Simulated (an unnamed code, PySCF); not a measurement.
Gas-phase reaction R1 → P1, each structure at its B3LYP-D3(BJ)/def2-TZVP stationary point, reached from a drawn start; harmonic modes at that level show minima.
R1, C4F6 (SMILES FC(F)=C(F)C(F)=C(F)F) (charge 0, multiplicity 1):
```xyz
10

F      2.263    -0.248    -1.209
C      1.855    -0.161     0.036
F      2.856    -0.213     0.889
C      0.585    -0.033     0.426
F      0.350     0.042     1.748
C     -0.585     0.033    -0.426
F     -0.350    -0.042    -1.748
C     -1.855     0.161    -0.036
F     -2.263     0.248     1.209
F     -2.856     0.213    -0.889
```
P1, C4F6 (SMILES FC1=C(F)C(F)(F)C1(F)F) (charge 0, multiplicity 1):
```xyz
10

F      0.90570     2.21894    -0.51399
C      0.51596     0.99861    -0.24400
C      1.13199    -0.17780    -0.09994
F      2.37414    -0.58530    -0.17057
C     -0.12981    -0.94022     0.18803
F     -0.48361    -1.88195    -0.71115
F     -0.23448    -1.49111     1.41526
C     -0.85709     0.44864     0.01795
F     -1.48682     0.90047     1.12241
F     -1.73597     0.50963    -1.00399
```

P less R. No zero-point or thermal terms. One arrangement of each flexible species, with no search for the lowest.

Cores are frozen in the correlated methods. CBS(a, b) extrapolates the correlation energy as X⁻³ and adds the Hartree–Fock energy of set b.

Codes used: unnamed code; PySCF for the D3/D4 terms. No computed number here is a measurement.

The comparison value is -14.91 kcal/mol (MP2/CBS(cc-pVTZ, cc-pVQZ) + ΔCCSD(T)/cc-pVDZ). It is a level with limits of its own, not the exact answer.

Task: Order these levels by how close they come to the comparison value for the reaction energy, closest first: HF/cc-pVQZ, PBE-D4/def2-TZVPP, PBE/def2-TZVPP, HF/cc-pVDZ, revPBE/def2-TZVPP. Give each level's value less the comparison value.

Result: HF/cc-pVQZ (0.65 kcal/mol), HF/cc-pVDZ (2.80 kcal/mol), PBE-D4/def2-TZVPP (4.27 kcal/mol), PBE/def2-TZVPP (4.66 kcal/mol), revPBE/def2-TZVPP (5.03 kcal/mol)
